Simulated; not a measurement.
`[CH3][SnH2][NH][SiH3]` + `C[N](C)[GaH2]` → `[CH3][SnH2][GaH2]` + `CN(C)N[SiH3]`  (redistribution)

Gas-phase electronic energies from the program, PBE0-D4/def2-TZVP geometries. CCSD(T)/CBS adds triple-zeta CCSD(T) − MP2 to the extrapolated MP2 energy (def2 sets, frozen cores). Functionals use def2-TZVPP. def2 core potentials past Kr. For Ga, Sn outer-core shells are correlated without core-valence functions, which leaves a few kJ/mol of doubt a bond. Scalar relativity is left out up to krypton. One conformer a species, not always the lowest.

| level | ΔE (kJ/mol) |
| --- | --- |
| PBE-D4 | 138.1 |
| r2SCAN-D4 | 152.8 |
| B2PLYP | 157.6 |
| r2SCAN | 152.4 |
| PBE0 | 137.3 |
| HF/def2-TZVPP | 150.5 |
| MP2/def2-TZVPP | 174.1 |
| CCSD/def2-TZVPP | 161.3 |

**Question.** What does CCSD(T)/CBS give? (An estimate is asked.)

**Answer.** Computed: +165.4 kJ/mol. The listed levels differ from it by -27.3, -12.6, -7.8, -13.0, -28.1, -14.9, 8.7, -4.1 kJ/mol.

Largest T1 diagnostic among the species: 0.015.

The D4 term adds +4.0 kJ/mol with B3LYP and +1.9 kJ/mol with PBE0; it sums over pairs of atoms, weighted by their polarisabilities, and B3LYP, whose exchange is more repulsive, gets the larger term. In def2-TZVPP, CCSD(T) changes the Hartree–Fock value by +13.4 kJ/mol (the triples alone add +2.7 kJ/mol) and MP2 changes it by +23.6 kJ/mol.

CCSD(T)/CBS has its own doubt, a few kJ/mol and more with outer-core shells, so smaller differences from it don't rank the levels.

B3LYP here is the variant with VWN-RPA as its local correlation; programs differ in this.

Wall times of runs on species here (10 to 15 atoms): PBE-D4/def2-TZVPP single point (4 runs), 3.1 to 4.6 s each; r2SCAN-D4/def2-TZVPP single point (4 runs), 5.5 to 8.5 s each; PBE0-D4/def2-TZVP relaxation (4 runs), 25 s to 3.3 min each; CCSD(T)/def2-TZVPP single point (4 runs), 3.2 to 15 min each. They ran on 2 to 4 threads of Arm Neoverse V1. The hosts were shared with other jobs. The program was a development build.
